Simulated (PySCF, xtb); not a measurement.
1,1-difluoro-2-methylprop-1-ene (C₄H₆F₂), SMILES C(=C(F)F)(C)C.

The structure is a stationary point at PBE0-D3(BJ)/def2-SVP.

Level of theory: IEF-PCM-PBE0/def2-SVP (PySCF 2.14.0).

The values are the electrostatic part of the solvation free energy, E(continuum) − E(gas) at the gas-phase geometry, in a cavity of scaled van der Waals radii (PySCF's table); cavitation and dispersion terms are not included. In vacuum the orbital gap is 7.82 eV. The dipole moment in vacuum is 1.59 D.

```tsv
solvent	ε	ΔG(elec) (kcal/mol)	dipole (D)	gap (eV)
water	78.36	-1.3	2.04	7.85
N,N-dimethylformamide	37.22	-1.3	2.03	7.84
tetrahydrofuran	7.43	-1.1	1.96	7.84
```

For comparison, GFN2-xTB/ALPB(water) (xtb, at the GFN2-xTB geometry, all terms of that model) gives -2.7 kcal/mol.
